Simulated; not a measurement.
Consider the formal exchange of groups at a Te–C bond: `FC1N=C1[TeH]` + `BC=O` → `O=CB[TeH]` + `FC1C=N1`.

Program: an electronic-structure code. Geometries: PBE0-D4/def2-TZVP. ΔE: electronic, gas phase. CBS: MP2 limit from def2 TZ/QZ plus the TZ coupled-cluster correction, frozen cores. Functionals use def2-TZVPP. def2 core potentials past Kr. For Te outer-core shells are correlated without core-valence functions, which leaves a few kJ/mol of doubt a bond. Each species was taken in one conformer, which may not be the lowest.

| species | r2SCAN0-D4 energy (Eh) |
| --- | --- |
| `FC1N=C1[TeH]` | -499.97478 |
| `BC=O` | -139.87904 |
| `O=CB[TeH]` | -408.01847 |
| `FC1C=N1` | -231.87100 |

Question: Work out ΔE.

Answer: ΔE = (-408.01847) + (-231.87100) − (-499.97478) − (-139.87904) = -0.03565 Eh = -93.6 kJ/mol. CCSD(T)/CBS gives -94.6 kJ/mol.

Largest T1 diagnostic among the species: 0.021, so the coupled-cluster value is less sure than usual.

From BLYP to BHLYP (50 % exact exchange), in def2-TZVPP and without D4, ΔE moves by −17.6 kJ/mol. Leaving LDA and LC-ωPBE aside and taking each functional with its dispersion term where it has one, the values, not all of them listed here, spread over 18.3 kJ/mol, from PBE-QIDH to BLYP-D4.

Wall-clock times of runs on species here (6 to 7 atoms): BLYP-D4/def2-TZVPP single point (4 runs), 0.9 to 4 s each; CCSD(T)/def2-TZVPP single point (4 runs), 8 s to 3.2 min each. They ran on 2 to 4 threads of Arm Neoverse N1 or Arm Neoverse V1 (where recorded). Some hosts were shared, so the times are rough. The program was a development build.
